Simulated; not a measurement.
## A basis-limit estimate, worked out

An elementary step of C3H9Al, singlet (C₃H₆ (C=CC) + AlH₃ → C₃H₉Al ([CH3][CH2][CH2][AlH2]); Al–H broken or loosened, Al–C, H–C formed or tightened). “Start” and “end” are the PBE0-D4/def2-TZVP structures reached by relaxing down either side of its saddle point, with the molecules still in contact.

Computed with an electronic-structure code (basis: def2-TZVPP and def2-QZVPP); correlated methods freeze the cores.

Energies in eV:

| quantity | end | start |
| --- | --- | --- |
| Hartree–Fock, triple zeta (X = 3) | -9817.74100 | -9817.08250 |
| Hartree–Fock, quadruple zeta (X = 4) | -9818.09434 | -9817.43609 |
| MP2 correlation, X = 3 | -16.82674 | -16.69430 |
| MP2 correlation, X = 4 | -17.88807 | -17.75023 |
| CCSD(T) correlation, X = 3 | -18.93834 | -18.88911 |

(1) Work out the step energy at the basis limit: extrapolate Hartree–Fock as E(X) = E∞ + A exp(−7.88 √X) and the MP2 correlation as E(X) = E∞ + B X^−2.97 (the exponents that Neese and Valeev fitted for def2-TZVPP and QZVPP), then add CCSD(T) − MP2 in triple zeta.

T1 diagnostic: at most 0.015.

Answers

(1) Each step is linear, so take the differences first (end − start): Hartree–Fock -0.65850 (X = 3) and -0.65825 (X = 4); MP2 correlation -0.13244 and -0.13784; CCSD(T) correlation -0.04923.
Two points give E∞ = E(4) + w [E(4) − E(3)], with w = 1/(exp(7.88 (2 − √3)) − 1) = 0.1377 for Hartree–Fock and w = 1/((4/3)^2.97 − 1) = 0.7407 for the correlation.
Hartree–Fock: -0.65825 + 0.1377 × 0.00025 = -0.6582 eV.
MP2 correlation: -0.13784 + 0.7407 × (-0.00540) = -0.1418 eV.
CCSD(T) − MP2: -0.04923 − (-0.13244) = 0.0832 eV.
Sum: -0.6582 + (-0.1418) + 0.0832 = -0.7168 eV, or -16.53 kcal/mol. Plain CCSD(T) in triple zeta gives -0.7077 eV, so the larger basis shifts the result by -0.0091 eV.

Labels in which every atom is bracketed show which atoms are joined, not bond orders.

For scale, one of the runs: CCSD(T)/def2-TZVPP, 261 basis functions, launched by `dft run in.yaml --threads 4 --pin off --events-out ev --progress --plain --max-ram 9574MiB`. Hardware: 4 CPU threads of an Arm Neoverse V1, shared host. Wall time 2.1 min; peak host memory 6.1 GiB.
